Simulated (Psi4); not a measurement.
singlet silylene (H2Si), singlet, geometry from GFN2-xTB. Base run: HF/6-311++G** in Psi4.

Here is a job for Psi4.
```
memory 2 GB

molecule mol {
0 1
  Si   -0.006668   -0.002780    0.122759
  H     0.047787    1.131724   -0.834069
  H     0.045568   -1.092808   -0.884561
}

set basis 6-311++g**
set reference rhf

energy('scf')
print_variables()
```

The base run was repeated with changes; each row names its change, and settings that it needs were set with it.

```json
[
 {"change": "base", "ΔE vs base (mEh)": "0.000", "basis functions": "44", "orbitals kept": "44", "dipole (D)": "0.62", "SCF cycles": "7"},
 {"change": "s_orthogonalization = symmetric", "ΔE vs base (mEh)": "0.000", "basis functions": "44", "orbitals kept": "44", "dipole (D)": "0.62", "SCF cycles": "7"},
 {"change": "s_tolerance = 1e-2 (with s_orthogonalization canonical)", "ΔE vs base (mEh)": "0.221", "basis functions": "44", "orbitals kept": "42", "dipole (D)": "0.62", "SCF cycles": "7"},
 {"change": "s_orthogonalization = partialcholesky", "ΔE vs base (mEh)": "0.000", "basis functions": "44", "orbitals kept": "44", "dipole (D)": "0.62", "SCF cycles": "7"},
 {"change": "s_tolerance = 1e-6 (with s_orthogonalization canonical)", "ΔE vs base (mEh)": "0.000", "basis functions": "44", "orbitals kept": "44", "dipole (D)": "0.62", "SCF cycles": "7"},
 {"change": "s_tolerance = 1e-3 (with s_orthogonalization canonical)", "ΔE vs base (mEh)": "0.000", "basis functions": "44", "orbitals kept": "44", "dipole (D)": "0.62", "SCF cycles": "7"},
 {"change": "s_tolerance = 1e-5 (with s_orthogonalization canonical)", "ΔE vs base (mEh)": "0.000", "basis functions": "44", "orbitals kept": "44", "dipole (D)": "0.62", "SCF cycles": "7"},
 {"change": "s_tolerance = 1e-4 (with s_orthogonalization canonical)", "ΔE vs base (mEh)": "0.000", "basis functions": "44", "orbitals kept": "44", "dipole (D)": "0.62", "SCF cycles": "7"},
 {"change": "puream = off", "ΔE vs base (mEh)": "-0.046", "basis functions": "45", "orbitals kept": "45", "dipole (D)": "0.62", "SCF cycles": "7"}
]
```
